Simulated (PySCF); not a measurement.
# A survey of 29Si NMR shifts

Level of theory: PBE0/pcSseg-1 with gauge-including orbitals, GFN2-xTB geometry, in PySCF 2.14 (no solvent, single conformer, no relativistic terms, one averaged value for each set of equivalent atoms).

Shieldings were converted by a linear fit to measured shifts: 29Si (scatter 8.9 ppm rms, 25.8 ppm with the 6 outliers that the fit left out vs TMS, solution or neat liquid). A few per cent of atoms miss by over 2 rms, more outside the fitted compound classes.

(1) Give the 29Si shifts of `C=C[Si@@](O)(C=O)[SiH2]C#N`, `N[SiH2]C(=O)O[SiH3]`, `O=CN[SiH2]O[SiH3]`, `CC(=S)[C@H](C)C(=O)C[SiH3]`, `NC(=O)[SiH2]O[SiH3]`.

(2) Order these by 29Si shift, lowest first.
A. CO[SiH2]SC1=CCC1
B. C1CC1[C@@H]1CO[SiH2]S1
C. C#CC[C@H](CC#CC)N[SiH3]

Results:

(1) 
```csv
compound,environment,δ (ppm)
[CH2:1]=[CH:2][Si@@:3]([OH:4])([CH:5]=[O:6])[SiH2:7][C:8]#[N:9],"Si3: silicon bonded to 2 C, O, Si",-31.8
[CH2:1]=[CH:2][Si@@:3]([OH:4])([CH:5]=[O:6])[SiH2:7][C:8]#[N:9],"Si7: silicon bonded to C, Si, 2 H",-101.3
[NH2:1][SiH2:2][C:3](=[O:4])[O:5][SiH3:6],"Si6: silicon bonded to O, 3 H",-43.2
[NH2:1][SiH2:2][C:3](=[O:4])[O:5][SiH3:6],"Si2: silicon bonded to C, N, 2 H",-44.8
[O:1]=[CH:2][NH:3][SiH2:4][O:5][SiH3:6],"Si4: silicon bonded to N, O, 2 H",-37.1
[O:1]=[CH:2][NH:3][SiH2:4][O:5][SiH3:6],"Si6: silicon bonded to O, 3 H",-41.3
CC(=S)[C@H](C)C(=O)C[SiH3],"silicon bonded to C, 3 H",-63.5
[NH2:1][C:2](=[O:3])[SiH2:4][O:5][SiH3:6],"Si6: silicon bonded to O, 3 H",-39.9
[NH2:1][C:2](=[O:3])[SiH2:4][O:5][SiH3:6],"Si4: silicon bonded to C, O, 2 H",-51.2
```

(2) C (-64.4 ppm, silicon bonded to N, 3 H), A (-15.3 ppm, silicon bonded to O, S, 2 H), B (-4.8 ppm, silicon bonded to O, S, 2 H, in a 5-membered ring).

Timing: 8 timed runs behind this (PBE0/pcSseg-1 NMR shielding; inputs of 13 to 23 atoms) took 18 s to 3.7 min of wall time each (median 44 s), on one thread of various AMD EPYC, Arm Neoverse and Intel Xeon processors. The hosts were shared with other jobs, which can slow a run.
